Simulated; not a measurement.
HBFO, SMILES `O[B-]F` (charge -1, multiplicity 3).

Cartesian coordinates (Å):
```xyz
4

O     -0.7944     0.3552     0.1882
B      0.5252     0.4866     0.2175
F      1.4470    -0.3775    -0.2148
H     -1.1779    -0.4643    -0.1909
```
Charge -1, spin multiplicity 3.

Problem. Give the CASSCF energy and the corrected energy for frozen-core SC-NEVPT2@CASSCF(2e,2o)/aug-cc-pVTZ // B3LYP-D3(BJ)/def2-TZVPD.

Solution. 
```yaml
CASSCF energy: -199.6732 Ha
corrected_energy: -200.2529 Ha
```
